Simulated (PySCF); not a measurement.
PySCF input (M06-2X/def2-TZVPD):

```python
from pyscf import gto, scf, dft

mol = gto.M(
    atom='''
    Pb   -0.00000000   -0.00000000   -1.05929191
    I     0.00000000    0.00000000    1.63890446
    ''',
    basis='def2-tzvpd',
    ecp='def2-tzvp',
    charge=0,
    spin=1,
    symmetry='C2v',
    verbose=4,
)

mf = dft.UKS(mol, xc='m062x').density_fit(auxbasis='def2-universal-jkfit')
mf.grids.level = 4
mf.conv_tol = 1e-9
mf.max_cycle = 100
mf.max_memory = 1500
mf.kernel()
if not mf.converged:
    mf = mf.newton()
    mf.kernel(mf.make_rdm1())
mf.analyze()
```

Output:

```
PySCF version 2.14.0

[INPUT] verbose = 4
[INPUT] num. atoms = 2
[INPUT] num. electrons = 47
[INPUT] charge = 0
[INPUT] spin (= nelec alpha-beta = 2S) = 1
[INPUT] symmetry C2v subgroup None
[INPUT] Mole.unit = angstrom
[INPUT] Symbol           X                Y                Z      unit          X                Y                Z       unit  Magmom
[INPUT]  1 Pb     0.000000000000   0.000000000000  -1.059291910000 AA    0.000000000000   0.000000000000  -2.001771595867 Bohr   0.0
[INPUT]  2 I      0.000000000000   0.000000000000   1.638904460000 AA    0.000000000000   0.000000000000   3.097080573728 Bohr   0.0

nuclear repulsion = 107.867414411354
point group symmetry = Coov, use subgroup C2v
symmetry origin: [ 0.00000000e+00  0.00000000e+00 -3.35951321e-09]
symmetry axis x: [1. 0. 0.]
symmetry axis y: [0. 1. 0.]
symmetry axis z: [0. 0. 1.]
num. orbitals of irrep A1 = 49
num. orbitals of irrep A2 = 12
num. orbitals of irrep B1 = 27
num. orbitals of irrep B2 = 27
number of shells = 37
number of NR pGTOs = 201
number of NR cGTOs = 115
basis = def2-tzvpd
ecp = def2-tzvp

******** <class 'pyscf.df.df_jk.DFSymAdaptedUKS'> ********
method = DFSymAdaptedUKS
initial guess = minao
damping factor = 0
level_shift factor = 0
DIIS = <class 'pyscf.scf.diis.CDIIS'>
diis_start_cycle = 1
diis_space = 8
diis_damp = 0
SCF conv_tol = 1e-09
SCF conv_tol_grad = None
SCF max_cycles = 100
direct_scf = False
number electrons alpha = 24  beta = 23
XC library pyscf.dft.libxc version 7.1.2
    S. Lehtola, C. Steigemann, M. J. T. Oliveira, and M. A. L. Marques,  SoftwareX 7, 1–5 (2018)
XC functionals = m062x
    Y. Zhao and D. G. Truhlar,  Theor. Chem. Acc. 120, 215 (2008)
    Y. Zhao and D. G. Truhlar,  Theor. Chem. Acc. 120, 215 (2008)
radial grids:
    Treutler-Ahlrichs [JCP 102, 346 (1995); DOI:10.1063/1.469408] (M4) radial grids

becke partition: Becke, JCP 88, 2547 (1988); DOI:10.1063/1.454033
pruning grids: <function nwchem_prune>
grids dens level: 4
symmetrized grids: C2v
atomic radii adjust function: <function treutler_atomic_radii_adjust>
small_rho_cutoff = 0
Freeze 0 electrons in irreps []
    47 free electrons in irreps A1 A2 B1 B2
Set gradient conv threshold to 3.16228e-05
[...]
beta  HOMO (B1) = -0.312852866562621  LUMO (B2) = -0.0784521962209688
  HOMO = -0.212723880535  LUMO = -0.0795767006572  gap/eV = 3.62312
Extra cycle  E= -490.427950826578  delta_E= -1.56e-11  |g|= 2.3e-06  |ddm|= 1.01e-05
converged SCF energy = -490.427950826578  <S^2> = 0.75674089  2S+1 = 2.0067296
**** SCF Summaries ****
Total Energy =                        -490.427950826577558
Nuclear Repulsion Energy =             107.867414411353622
One-electron Energy =                -1069.812708539728646
Two-electron Energy =                  471.517343301797496
Two-electron Coulomb Energy =          509.629540642600830
DFT Exchange-Correlation Energy =      -38.112197340803320
HOMO-LUMO gap [eV] =                     3.623119309119933
Wave-function symmetry = B1
alpha occupancy for each irrep:     A1   A2   B1   B2
                                    11    2    6    5
beta  occupancy for each irrep:     A1   A2   B1   B2
                                    11    2    5    5
**** MO energy ****
alpha MO #1 (A1 #1), energy= -7.07990408621727 occ= 1
alpha MO #2 (A1 #2), energy= -5.72188865117367 occ= 1
alpha MO #3 (A1 #3), energy= -5.06893424215603 occ= 1
alpha MO #4 (B2 #1), energy= -5.06579957989778 occ= 1
alpha MO #5 (B1 #1), energy= -5.06444848040978 occ= 1
alpha MO #6 (B2 #2), energy= -3.5245067212804 occ= 1
alpha MO #7 (A1 #4), energy= -3.5174813635138 occ= 1
alpha MO #8 (B1 #2), energy= -3.51383813481938 occ= 1
alpha MO #9 (A1 #5), energy= -2.0378253686451 occ= 1
alpha MO #10 (B2 #3), energy= -2.03645351308773 occ= 1
alpha MO #11 (B1 #3), energy= -2.03528418708339 occ= 1
alpha MO #12 (A2 #1), energy= -2.03243534641167 occ= 1
alpha MO #13 (A1 #6), energy= -2.0323748831482 occ= 1
alpha MO #14 (A1 #7), energy= -0.972490962615913 occ= 1
alpha MO #15 (B2 #4), energy= -0.967466615792139 occ= 1
alpha MO #16 (A2 #2), energy= -0.966339132048985 occ= 1
alpha MO #17 (A1 #8), energy= -0.96333803176137 occ= 1
alpha MO #18 (B1 #4), energy= -0.960683394958926 occ= 1
alpha MO #19 (A1 #9), energy= -0.763657742724349 occ= 1
alpha MO #20 (A1 #10), energy= -0.569853545487037 occ= 1
alpha MO #21 (A1 #11), energy= -0.328423003814943 occ= 1
alpha MO #22 (B1 #5), energy= -0.324362401742025 occ= 1
alpha MO #23 (B2 #5), energy= -0.319128135724517 occ= 1
alpha MO #24 (B1 #6), energy= -0.212723880534616 occ= 1
alpha MO #25 (B2 #6), energy= -0.0795767006571566 occ= 0
alpha MO #26 (A1 #12), energy= -0.0121800947449948 occ= 0
alpha MO #27 (A1 #13), energy= 0.0135124707683234 occ= 0
alpha MO #28 (B2 #7), energy= 0.0272895208243362 occ= 0
alpha MO #29 (B1 #7), energy= 0.0289318367227462 occ= 0
alpha MO #30 (A1 #14), energy= 0.0369665208921655 occ= 0
alpha MO #31 (A1 #15), energy= 0.0708980140601021 occ= 0
alpha MO #32 (A2 #3), energy= 0.0739568471518428 occ= 0
alpha MO #33 (B2 #8), energy= 0.0802367256947214 occ= 0
alpha MO #34 (A1 #16), energy= 0.0809358769047712 occ= 0
alpha MO #35 (B1 #8), energy= 0.0933309358224825 occ= 0
alpha MO #36 (A1 #17), energy= 0.120201799619266 occ= 0
alpha MO #37 (A1 #18), energy= 0.146780810351085 occ= 0
alpha MO #38 (A2 #4), energy= 0.147176626481996 occ= 0
alpha MO #39 (B2 #9), energy= 0.15181729515985 occ= 0
alpha MO #40 (B1 #9), energy= 0.157858652352417 occ= 0
alpha MO #41 (A1 #19), energy= 0.159199531363328 occ= 0
alpha MO #42 (B2 #10), energy= 0.173517510871735 occ= 0
alpha MO #43 (B1 #10), energy= 0.180432035712516 occ= 0
alpha MO #44 (A1 #20), energy= 0.251557747163742 occ= 0
alpha MO #45 (A1 #21), energy= 0.266294292225012 occ= 0
alpha MO #46 (A2 #5), energy= 0.277787103137991 occ= 0
alpha MO #47 (A1 #22), energy= 0.28189074247152 occ= 0
alpha MO #48 (B2 #11), energy= 0.296521131919764 occ= 0
alpha MO #49 (B1 #11), energy= 0.300706069807605 occ= 0
alpha MO #50 (B2 #12), energy= 0.329352705561754 occ= 0
alpha MO #51 (B1 #12), energy= 0.336389956191462 occ= 0
alpha MO #52 (A1 #23), energy= 0.381671256717412 occ= 0
alpha MO #53 (A1 #24), energy= 0.413966694846034 occ= 0
alpha MO #54 (A2 #6), energy= 0.414183171343464 occ= 0
alpha MO #55 (A1 #25), energy= 0.43415131742811 occ= 0
alpha MO #56 (B2 #13), energy= 0.434844673742777 occ= 0
alpha MO #57 (B1 #13), energy= 0.438194560988726 occ= 0
alpha MO #58 (A1 #26), energy= 0.536645757631694 occ= 0
alpha MO #59 (B2 #14), energy= 0.665256618959359 occ= 0
alpha MO #60 (A1 #27), energy= 0.674972128536254 occ= 0
alpha MO #61 (A2 #7), energy= 0.678111657924978 occ= 0
alpha MO #62 (B1 #14), energy= 0.682669912511586 occ= 0
alpha MO #63 (A1 #28), energy= 0.710159018109075 occ= 0
alpha MO #64 (B2 #15), energy= 0.712865465080781 occ= 0
alpha MO #65 (B1 #15), energy= 0.716743791398221 occ= 0
alpha MO #66 (B2 #16), energy= 0.757280430791355 occ= 0
alpha MO #67 (B1 #16), energy= 0.758736739851967 occ= 0
alpha MO #68 (A1 #29), energy= 0.762987986515456 occ= 0
alpha MO #69 (B1 #17), energy= 0.955216159590176 occ= 0
alpha MO #70 (B2 #17), energy= 0.955225304492572 occ= 0
alpha MO #71 (A1 #30), energy= 0.956635011787266 occ= 0
alpha MO #72 (A1 #31), energy= 0.968803354043163 occ= 0
alpha MO #73 (A2 #8), energy= 0.969044755774233 occ= 0
alpha MO #74 (A1 #32), energy= 1.05758778106774 occ= 0
alpha MO #75 (B2 #18), energy= 1.05844963502558 occ= 0
alpha MO #76 (B1 #18), energy= 1.05891023015208 occ= 0
alpha MO #77 (A2 #9), energy= 1.08634215014441 occ= 0
alpha MO #78 (A1 #33), energy= 1.09356789926554 occ= 0
alpha MO #79 (B1 #19), energy= 1.13514067440728 occ= 0
alpha MO #80 (B2 #19), energy= 1.13950221965796 occ= 0
alpha MO #81 (A1 #34), energy= 1.2607174580387 occ= 0
alpha MO #82 (B1 #20), energy= 1.32115385922807 occ= 0
alpha MO #83 (B2 #20), energy= 1.3243396794601 occ= 0
alpha MO #84 (A2 #10), energy= 1.58365034179315 occ= 0
alpha MO #85 (A1 #35), energy= 1.58369307394513 occ= 0
alpha MO #86 (A1 #36), energy= 1.63507742681774 occ= 0
alpha MO #87 (B2 #21), energy= 1.63692317826672 occ= 0
alpha MO #88 (B1 #21), energy= 1.64015433224978 occ= 0
alpha MO #89 (A1 #37), energy= 1.66441823058312 occ= 0
alpha MO #90 (B2 #22), energy= 2.10258646066114 occ= 0
alpha MO #91 (B1 #22), energy= 2.10278699594531 occ= 0
alpha MO #92 (A1 #38), energy= 2.11452060420683 occ= 0
alpha MO #93 (A2 #11), energy= 2.11805632756185 occ= 0
alpha MO #94 (B2 #23), energy= 2.1932843450006 occ= 0
alpha MO #95 (B1 #23), energy= 2.21620517140755 occ= 0
alpha MO #96 (A1 #39), energy= 2.3894809849105 occ= 0
alpha MO #97 (A1 #40), energy= 2.96867563667699 occ= 0
alpha MO #98 (B1 #24), energy= 3.17507245283411 occ= 0
alpha MO #99 (B2 #24), energy= 3.17507954264738 occ= 0
alpha MO #100 (A1 #41), energy= 3.18041224090885 occ= 0
alpha MO #101 (A2 #12), energy= 3.18046073110067 occ= 0
alpha MO #102 (B2 #25), energy= 3.24944246713549 occ= 0
```
